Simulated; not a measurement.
# A rate constant, worked out

An elementary step of C₂H₇NSi, closed shell (C₂H₇NSi (CC(=N)[SiH3]) → C₂H₇NSi (C=C(N)[SiH3]); H–C broken or loosened, H–N formed or tightened). The start structure is the reactant molecule, and the electronic barrier above it is 2.833 eV by CCSD(T) at an estimated basis limit (MP2 extrapolated from triple and quadruple zeta, plus CCSD(T) − MP2 in triple zeta). Program: an electronic-structure code. Basis: def2-TZVPP and def2-QZVPP. Cores are frozen in the correlated methods. Extrapolation: Hartree–Fock as exp(−7.88 √X), correlation as X^−2.97. Harmonic wavenumbers at PBE0-D4/def2-TZVP, in cm⁻¹:

Start: 96, 158, 230, 347, 396, 604, 635, 658, 896, 912, 935, 941, 979, 1082, 1102, 1332, 1396, 1458, 1465, 1690, 2217, 2224, 2232, 3039, 3103, 3145, 3448.

Saddle: 1978i, 94, 208, 309, 461, 544, 634, 651, 766, 816, 846, 911, 934, 943, 1060, 1093, 1217, 1343, 1454, 1533, 1882, 2223, 2237, 2246, 3105, 3180, 3403.

Problem. Work out the transition-state-theory rate constant at 900 K from these numbers alone (harmonic vibrations; rotation, path degeneracy and anharmonicity left out), and the Wigner tunnelling factor. Use 1 cm⁻¹ = 1.2398 × 10⁻⁴ eV and k_B = 8.617 × 10⁻⁵ eV/K.

Solution. Zero-point energies, half the sums: start 36720/2 cm⁻¹ = 2.2763 eV; saddle, real modes only, 34093/2 cm⁻¹ = 2.1135 eV.
Barrier with zero-point energy: 2.833 + 2.1135 − 2.2763 = 2.6702 eV.
k_BT = 0.07756 eV, so the barrier is 34.43 k_BT.
Vibrational partition functions from the zero-point level, ln q = −Σ ln(1 − exp(−hν/k_BT)): start 9.885, saddle 9.009.
k = (k_BT/h) exp(ln q‡ − ln q) exp(−E0/k_BT), with log₁₀(k_BT/h in s⁻¹) = 13.27: log₁₀ k = 13.27 + (-0.876 − 34.43)/2.3026 = -2.06, so k ≈ 9 × 10^(-3) s⁻¹.
Wigner factor: 1 + (hν‡/k_BT)²/24 = 1 + (3.16)²/24 = 1.42. A change of 1 kcal/mol (0.043 eV) in the barrier would change k by a factor of 1.7 at this temperature.

No T1 diagnostic of these runs exceeds 0.017.

For scale, one of the runs: CCSD(T)/def2-TZVPP, 233 basis functions, launched by `dft run in.yaml --threads 4 --pin off --events-out ev --progress --plain --max-ram 9574MiB`. Hardware: 4 CPU threads of an Arm Neoverse V1, shared host. Wall time 83 s; peak host memory 4.1 GiB.
